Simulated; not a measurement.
A made-up structure of C2H3BO, singlet:

```json
{"atom": "B1", "x (Å)": "-0.6582", "y (Å)": "0.8335", "z (Å)": "-0.1897"}
{"atom": "C2", "x (Å)": "0.4996", "y (Å)": "-0.1178", "z (Å)": "-0.3313"}
{"atom": "C3", "x (Å)": "0.5467", "y (Å)": "-1.1114", "z (Å)": "0.5444"}
{"atom": "O4", "x (Å)": "0.5493", "y (Å)": "-1.9549", "z (Å)": "1.3208"}
{"atom": "H5", "x (Å)": "-0.7599", "y (Å)": "1.7510", "z (Å)": "-0.9473"}
{"atom": "H6", "x (Å)": "0.7673", "y (Å)": "-2.2075", "z (Å)": "2.2316"}
{"atom": "H7", "x (Å)": "1.2882", "y (Å)": "-0.0666", "z (Å)": "-1.0730"}
```

It is relaxed with PBE-D4/def2-SVP and then PBE0-D4/def2-TZVP. Atoms count as bonded within 1.22 times the sum of their covalent radii (H–H: 0.88 Å). The end point is not checked to be a true minimum.

(1) Does its bonding change? (Judge from chemistry; the calculation decides.)

## Answers

(1) By the calculation: Yes. Formed: B1–C3; broken: none.

Where it ends: The first stage lowers the energy by 5.99 eV in 10 steps. It ends as C₂H₃BO ([OH][C]1[BH][CH]1):
```
atom    x (Å)    y (Å)    z (Å)
  B1  -0.2987   0.4719  -0.0553
  C2   0.8574  -0.1822  -0.6833
  C3   0.4020  -0.7100   0.4676
  O4   0.6989  -1.7187   1.2733
  H5  -1.1312   1.3122  -0.0280
  H6   0.0805  -1.7185   2.0114
  H7   1.6242  -0.3285  -1.4304
```

Labels in which every atom is bracketed show which atoms are joined, not bond orders.

For scale, one of the runs: PBE0-D4/def2-TZVP relaxation, 142 basis functions, launched by `dft run in.yaml --threads 2 --pin off --events-out ev --progress --plain --max-ram 4352MiB`. The run took about 13 s on 2 CPU threads of an Arm Neoverse V2 (shared host).
